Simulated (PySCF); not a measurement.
**Core-level binding energies of Ga(OCMe2)H3**

Compound: Ga(OCMe2)H3, C₃H₉GaO.
Geometry (PBE0-D3(BJ)/def2-SVP, Å), atoms numbered from 1 in this order:
```xyz
14
C3H9GaO angstrom
Ga    -0.518   -1.067   -2.182
O     -0.473   -0.931   -0.072
C     -0.018   -0.020    0.612
C     -0.073   -0.119    2.100
C      0.593    1.189   -0.015
H      0.944   -0.031    2.514
H     -0.649    0.730    2.503
H     -0.528   -1.067    2.408
H     -0.140    1.639   -0.704
H      1.436    0.866   -0.647
H      0.932    1.929    0.720
H      1.048   -0.957   -2.418
H     -1.350    0.258   -2.454
H     -1.223   -2.465   -2.321
```

Computed, not measured: PySCF 2.14.0, delta-SCF UKS SCAN, pcX-2 on the ionised atom, pcseg-1 elsewhere, spin-free X2C. Binding energies are ΔSCF values: E(core-ionised, relaxed orbitals) − E(ground state) at a fixed geometry, referred to the vacuum level.

Question: List the computed XPS lines with their assignment.

Answer: 
| atom(s) | bonded to | level | binding energy (eV) | count |
| --- | --- | --- | --- | --- |
| O2 | C and Ga | O 1s | 538.94 | 1 |
| C4/C5 | C and 3 H | C 1s | 291.85 | 2 |

Question: Which photon energy gives electrons from O 1s of O2 (atom 2) a kinetic energy of 20 eV, and what is their de Broglie wavelength?

Answer: hν = 538.94 + 20 = 558.94 eV, recoil neglected; λ = 12.264 Å/√(E/eV) = 2.74 Å.

Question: Which effective nuclear charge Zeff reproduces each element's mean 1s value in the hydrogen-like formula E = 13.606 eV × Zeff²?

Answer: C (Z = 6): mean 291.8 eV, Zeff = 4.63, Z − Zeff = 1.37; O (Z = 8): mean 538.9 eV, Zeff = 6.29, Z − Zeff = 1.71. Means run over the listed sites, weighted by atom count.

Topologically equivalent atoms share the value of their first member; where this conformer doesn't relate them by symmetry, their own values could differ. The list is incomplete; no value stands for C 1s of C3 (hole states with ⟨S²⟩ of 1 or more are left out). No level of gallium is listed. Isolated species at its PBE0-D3(BJ)/def2-SVP geometry (one conformer only).

Run time: the PySCF run behind this (14 atoms in its input) needed 97 s on one thread of Intel Xeon at 2.5 GHz, with a peak memory of 0.56 GiB. The host was shared, so the time is rough.
